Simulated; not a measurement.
```yaml
crystal:
  periodic: [false, false, false]
  atoms:
    - {symbol: C, position_ang: [-0.053508, -1.127730, -1.647091]}
    - {symbol: C, position_ang: [0.304397, -0.093962, -0.630861]}
    - {symbol: N, position_ang: [1.291730, 0.741651, -0.924859]}
    - {symbol: C, position_ang: [1.606943, 1.659673, -0.018159]}
    - {symbol: C, position_ang: [0.936729, 1.746875, 1.186624]}
    - {symbol: N, position_ang: [-0.053548, 0.916616, 1.493628]}
    - {symbol: C, position_ang: [-0.378480, -0.005161, 0.596824]}
    - {symbol: C, position_ang: [-1.491096, -0.940831, 0.937559]}
    - {symbol: H, position_ang: [0.058657, -2.138109, -1.242945]}
    - {symbol: H, position_ang: [0.593381, -1.020759, -2.516067]}
    - {symbol: H, position_ang: [-1.095406, -1.028215, -1.965415]}
    - {symbol: H, position_ang: [2.415891, 2.341421, -0.263305]}
    - {symbol: H, position_ang: [1.199085, 2.499792, 1.923890]}
    - {symbol: H, position_ang: [-1.151219, -1.980666, 0.933724]}
    - {symbol: H, position_ang: [-2.305586, -0.871567, 0.210520]}
    - {symbol: H, position_ang: [-1.877971, -0.699030, 1.925936]}
basis:
  gaussian: {orbitals: aug-cc-pVTZ}
total_charge: 1
magnetization: {spin_polarized: true, initial_magnetization: 1}
hamiltonian: {xc: {name: SPW92}}
scf: {lower_state_search: off}
```

```sh
$ dft run in.yaml --threads 2 --pin off --events-out ev --progress --plain --max-ram 32768MiB --backend cuda --devices 0, --max-vram 18GiB
```

It prints (some lines left out):

```
Functional definition: SPW92
2104 factors; their error is unknown
mean field evaluation 1: about -9217.2950 eV, gradient 7.7e1 eV
mean field evaluation 2: about -9184.3049 eV, gradient 1.1e2 eV
mean field evaluation 4: about -9242.5989 eV, gradient 2.1e1 eV
mean field evaluation 8: about -9244.4441 eV, gradient 6.1e-1 eV
mean field evaluation 16: about -9244.3846 eV, gradient 9.6e-3 eV
mean field -9244.38462195 eV, -339.7248687877 hartree, gradient 7.3e-6 eV, S^2 0.751528; 0 other end points of the search recorded, 0 dependent functions left out
reference -9244.38467684 eV, -339.7248708050 hartree; 29, 28 occupied and 523, 524 virtual orbitals, 2104 factors
Total energy: -9244.38467684 eV, -339.7248708050 hartree
Checks for a lower state left out: stability, starts, cluster_reference, orbital_swaps, neighbouring_geometries, increment
```

Run time 12 s (2 threads of an AMD EPYC 7R13 on a shared host and a share of an NVIDIA H100 80 GB); peak host memory 1.2 GiB.
